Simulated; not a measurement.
Values are calculated unless marked as measured or tabulated.
Species: Ra XXV. Configuration: [Kr] 4d10 4f14 5s2 5p2. Level of theory: Dirac Kohn-Sham, LB94 model potential, spin-unpolarised, spherical densities, finite nucleus; open shells fill j = l - 1/2 first; Fermi nuclear charge, rms radius 5.7211 fm (a radial shooting solver on a logarithmic mesh with Libxc functionals). Some entries of the table are withheld. Estimate them.

orbital,occ.,eigenvalue (eV),<1/r> (bohr^-1),<r^2> (bohr^2)
1s1/2,2,-104848.5,113.5,0.0002957
2s1/2,2,-19775.17,28.46,0.004382
2p1/2,2,-19094.39,28.47,0.003039
2p3/2,4,-15994.96,21.69,0.004208
3s1/2,2,-5361.922,10.40,0.02829
3p1/2,2,-5046.446,10.33,0.02548
3p3/2,4,-4340.069,8.548,0.03162
3d3/2,4,(1),8.457,0.02384
3d5/2,6,(2),8.081,0.02549
4s1/2,2,-1754.031,(3),0.1322
4p1/2,2,-1612.889,(4),0.1322
4p3/2,4,-1431.734,(5),0.1601
4d3/2,4,-1201.408,3.574,0.1602
4d5/2,6,-1167.274,3.443,0.1690
4f5/2,6,-865.6414,3.189,0.1622
4f7/2,8,-856.8315,3.140,0.1664
5s1/2,2,-788.2924,2.123,0.5111
5p1/2,2,-730.5670,2.045,0.5404
5p3/2,0,-677.7502,1.840,0.6263
5d3/2,0,-586.1400,1.711,(6)
5d5/2,0,-576.3207,1.671,(7)
6s1/2,0,(8),1.252,1.445

Answer. 
(1) 3d3/2 eigenvalue (eV): -3823.383
(2) 3d5/2 eigenvalue (eV): -3676.355
(3) 4s1/2 <1/r> (bohr^-1): 4.458
(4) 4p1/2 <1/r> (bohr^-1): 4.362
(5) 4p3/2 <1/r> (bohr^-1): 3.743
(6) 5d3/2 <r^2> (bohr^2): 0.7024
(7) 5d5/2 <r^2> (bohr^2): 0.7285
(8) 6s1/2 eigenvalue (eV): -457.1339

Run time: the run behind this took 0.25 s of wall time on one thread (processor not recorded).
